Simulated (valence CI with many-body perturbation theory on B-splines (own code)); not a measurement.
## At²⁺: key properties

Method: relativistic CI+MBPT: five valence electrons over a frozen Dirac-Fock core [Xe] 4f14 5d10, radial functions for each j: 9 s, 9 p, 8 d, 6 f, 3 g, 1 h, with the one-electron correlation potential Σ1 (screened to all orders), the two-electron term Σ2, the three-electron term Σ3, Breit, model QED; selected single and double excitations, second order for the rest, scaled by the run's own slope (own B-spline code, finite nucleus).

No measured spectrum was set against this ion. As an estimate, levels hold to about 250 cm⁻¹ or 0.2 % of their energy and the worst to 1 %, as in measured heavy ions of charge 2 to 7. Among the levels kept, up to 1700 cm⁻¹ of a level comes from second order outside the variational space, and about a tenth of that is noise between levels of different J, which matters for small intervals.

Levels are named by their leading jj configuration (3d3/2^4 stands for four electrons in 3d with j = 3/2), which in mixed levels can hold well under half, so a name can repeat and another be missing.

Rates and lifetimes use the calculated energies. Strong lines usually hold to 10 to 20 %, long lifetimes can be off by a factor of two.

**Question.** What is the ground level?

**Answer.** (6s^2 6p1/2^2 6p3/2) J=3/2, composition 43 % 6s²6p³ ⁴S° + 34 % 6s²6p³ ²P° + 19 % 6s²6p³ ²D°, g = 1.522.

**Question.** What are the static dipole polarisabilities of the lowest levels?

**Answer.** (6s^2 6p1/2^2 6p3/2) J=3/2 14.6 (tensor -0.65); (6s^2 6p1/2 6p3/2^2) J=3/2 16.1 (tensor -0.10); (6s^2 6p1/2 6p3/2^2) J=5/2 16.3; (6s^2 6p1/2 6p3/2^2) J=1/2 16.6 bohr³, of which the core gives 1.79.

**Question.** How well does LS coupling describe the low levels?

**Answer.** Among the lowest 20 levels the leading LS term, summed over configurations, holds 57 % on average. For single configurations the figures are 50 % in LS and 79 % in jj coupling. Terms mix most in the J = 3/2 level at 123994 cm⁻¹, where the leading one holds 27 %.

**Question.** Among levels below 145247 cm⁻¹, which E1 lines absorb most strongly from the ground level?

**Answer.** to (6s^2 6p1/2 6p3/2 6d3/2) J=5/2 at 74.71 nm, f = 1.11; to (6s^2 6p1/2 6p3/2 6d3/2) J=3/2 at 71.45 nm, f = 0.563; to (6s^2 6p1/2 6p3/2 6d5/2) J=3/2 at 72.29 nm, f = 0.390.

**Question.** What is the ionisation energy?

**Answer.** 26.496 eV; NIST lists 26.58 ± 0.05 eV (semi-empirical).

**Question.** Name the longest-lived excited levels whose lifetime is computed, and their main decay.

**Answer.** (6s^2 6p1/2 6p3/2 6d5/2) J=9/2 at 128592 cm⁻¹ lives 180 ms, mostly by E2 to (6s^2 6p1/2^2 6d5/2) J=5/2; (6s^2 6p1/2 6p3/2^2) J=5/2 at 29200 cm⁻¹ lives 14.9 ms, mostly by M1 to (6s^2 6p1/2^2 6p3/2) J=3/2; (6s^2 6p1/2 6p3/2^2) J=3/2 at 23241 cm⁻¹ lives 3.66 ms, mostly by M1 to (6s^2 6p1/2^2 6p3/2) J=3/2.

**Question.** Where does the other parity begin?

**Answer.** At (6s^2 6p1/2^2 7s) J=1/2, 93707 cm⁻¹.

The calculation behind this took 4.6 min of wall time on one thread of Arm Neoverse V1. The host was shared with other jobs, which can slow a run.
